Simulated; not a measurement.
Starting geometry of a relaxation: TiF4, multiplicity 3.

```xyz
5

Ti     0.0148     0.0104    -0.0228
F      1.0921     0.7909    -1.0144
F      0.8257    -1.0811     1.0042
F     -1.0845    -0.8494    -0.9302
F     -0.8480     1.1292     0.9632
```
Charge 0, spin multiplicity 3.

Q: Where does a relaxation with PBE0/def2-TZVP, unrestricted take it?

A: After 10 energy evaluations the energy has fallen by 72.9 kcal/mol and the intended bonds are there, in a shape that is four-coordinate with largest angles of 122° and 115°. The end point (C2v): minimum.

Final geometry:
```xyz
5

Ti    -0.0005    -0.0098    -0.3387
F      1.2292     0.9022    -1.2197
F      0.5879    -0.7308     1.3815
F     -1.2328    -0.9709    -1.1619
F     -0.5838     0.8092     1.3388
```

At this level the state lies 112.2 kcal/mol above the end found at multiplicity 1. At the end point <S²> = 2.01. Bonds are judged by distance (1.2 times the sum of covalent radii, 1.32 for bridging hydrogen, 1.5 where pieces are held stiffly; atoms across a flat four-ring of two O, N, S or halogen bridges, and doubly bridged s-block atoms, are not joined).
